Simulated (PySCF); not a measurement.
C3H5 (SMILES [CH-]1CC1), charge -1, singlet, at a GFN2-xTB geometry.

The PySCF input:
```python
from pyscf import gto, scf, dft, tdscf

mol = gto.M(
    atom='''
C    -0.01075075    0.96016996    0.09341244
C     0.75577748   -0.34450835    0.02662440
C    -0.74825136   -0.36088374    0.02184688
H    -0.01259673    1.43179750   -0.94199642
H     1.25539163   -0.74361368   -0.87634220
H     1.26166067   -0.70938769    0.92963389
H    -1.25179611   -0.73675342    0.92164993
H    -1.23331166   -0.77070990   -0.88424753
''',
    basis='6-31g*',
    charge=-1,
    verbose=3,
)

mf = dft.RKS(mol)
mf.xc = 'lc_wpbe'
mf.kernel()
td = mf.TDA()
td.nstates = 5
td.kernel()
td.analyze()
```

Q: Predict the excitation energies found from LC-WPBE/6-31G*, TDA (PySCF).

A: 5.84, 6.63, 7.48, 7.70, 7.88 eV. These values hold for this basis only and aren't the anion's true spectrum: 6-31G* has no diffuse functions, and with the HOMO at just -0.009 hartree all five states lie above the threshold for losing the electron. Diffuse functions would bring in much lower states.

Q: Give the number of basis functions at the level LC-WPBE/6-31G*, TDA.

A: 52
